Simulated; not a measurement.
Bh II, 106 electrons, occupied as [Hg] 5f14 6p5 6d4 7s2 7p1 (not the ground configuration). Method: scalar-relativistic Kohn-Sham, r2SCAN, spin-unpolarised, spherical densities, finite nucleus; meta-GGA in the generalised Kohn-Sham scheme; Fermi nuclear charge, rms radius 5.97 fm (estimated from 0.836 A^(1/3) + 0.57 fm); computed with a radial shooting solver on a logarithmic mesh with Libxc functionals.

Unscreened Slater integrals over Kohn-Sham orbitals (cm^-1).

integral    value
F0(7p,7p)   55198
F2(7p,7p)   30164
F0(7p,6d)   66399
F2(7p,6d)   24597
G1(7p,6d)   13287
G3(7p,6d)   10295
F0(7p,7s)   62591
G1(7p,7s)   33197
F0(7p,5f)   71899
F2(7p,5f)   10408
G2(7p,5f)  2505.3
G4(7p,5f)  2261.3
F0(6d,6d)  102950
F2(6d,6d)   54498
F4(6d,6d)   36331
F0(6d,7s)   85324
G2(6d,7s)   30516
F0(6d,5f)  129190
F2(6d,5f)   38460
F4(6d,5f)   19266
G1(6d,5f)   14761
G3(6d,5f)   12677
G5(6d,5f)   10050
F0(7s,7s)   76311
F0(7s,5f)   97189
G3(7s,5f)  4590.9
F0(5f,5f)  241060
F2(5f,5f)  122030
F4(5f,5f)   80871
F6(5f,5f)   59882

Derived for the open shells (J is the average intra-shell exchange parameter used in DFT+U). 6d: Racah B = F2/49 - 5 F4/441 = 700.3 cm^-1, C = 35 F4/441 = 2883 cm^-1, C/B = 4.12, F4/F2 = 0.667, J = (F2 + F4)/14 = 6488 cm^-1. 7p: J = F2/5 = 6033 cm^-1.

Time and hardware: the calculation behind this needed 0.24 s on one thread (processor not recorded).
